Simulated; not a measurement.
Values are calculated unless marked as measured or tabulated.
Species: Hs4+. Configuration: [Rn] 5f14 6d4. Code: a radial shooting solver on a logarithmic mesh with Libxc functionals. Model: Dirac Kohn-Sham, AM05, spin-unpolarised, spherical densities, point nucleus; open shells fill j = l - 1/2 first. Some entries of the table are withheld. Estimate them.

| orbital | occ. | eigenvalue (eV) | <1/r> (bohr^-1) |
|---|---|---|---|
| 1s1/2 | 2 | -174421.1 | 173.7 |
| 2s1/2 | 2 | -34852.01 | 45.81 |
| 2p1/2 | 2 | -33728.74 | 45.47 |
| 2p3/2 | 4 | -24872.40 | 27.51 |
| 3s1/2 | 2 | -9260.271 | 16.12 |
| 3p1/2 | 2 | -8760.456 | (1) |
| 3p3/2 | 4 | -6636.001 | (2) |
| 3d3/2 | 4 | -5917.190 | 11.06 |
| 3d5/2 | 6 | -5539.227 | 10.30 |
| 4s1/2 | 2 | (3) | 6.857 |
| 4p1/2 | 2 | -2379.816 | 6.717 |
| 4p3/2 | 4 | -1783.362 | 5.081 |
| 4d3/2 | 4 | -1438.046 | 4.915 |
| 4d5/2 | 6 | -1338.531 | 4.645 |
| 4f5/2 | 6 | -883.8856 | 4.426 |
| 4f7/2 | 8 | -855.0655 | 4.325 |
| 5s1/2 | 2 | -679.4192 | 3.149 |
| 5p1/2 | 2 | -579.3869 | 3.024 |
| 5p3/2 | 4 | -413.3232 | 2.388 |
| 5d3/2 | 4 | -272.6561 | 2.179 |
| 5d5/2 | 6 | -248.8269 | 2.067 |
| 6s1/2 | 2 | -146.6409 | 1.358 |
| 6p1/2 | 2 | -113.2513 | 1.237 |
| 5f5/2 | 6 | -86.5771 | 1.651 |
| 5f7/2 | 8 | -82.0688 | 1.606 |
| 6p3/2 | 4 | -81.9640 | 0.9726 |
| 6d3/2 | 4 | -45.1939 | (4) |
| 6d5/2 | 0 | -42.5487 | (5) |
| 7s1/2 | 0 | -42.2019 | 0.5618 |
| 7p1/2 | 0 | -33.7223 | 0.4936 |
| 7p3/2 | 0 | -28.2034 | 0.4170 |

Answer. 
(1) 3p1/2 <1/r> (bohr^-1): 15.94
(2) 3p3/2 <1/r> (bohr^-1): 11.15
(3) 4s1/2 eigenvalue (eV): -2612.695
(4) 6d3/2 <1/r> (bohr^-1): 0.7427
(5) 6d5/2 <1/r> (bohr^-1): 0.7023

Cost: the run behind this took 0.32 s of wall time on one thread of Intel Xeon Platinum 8488C. The host was shared with other jobs.
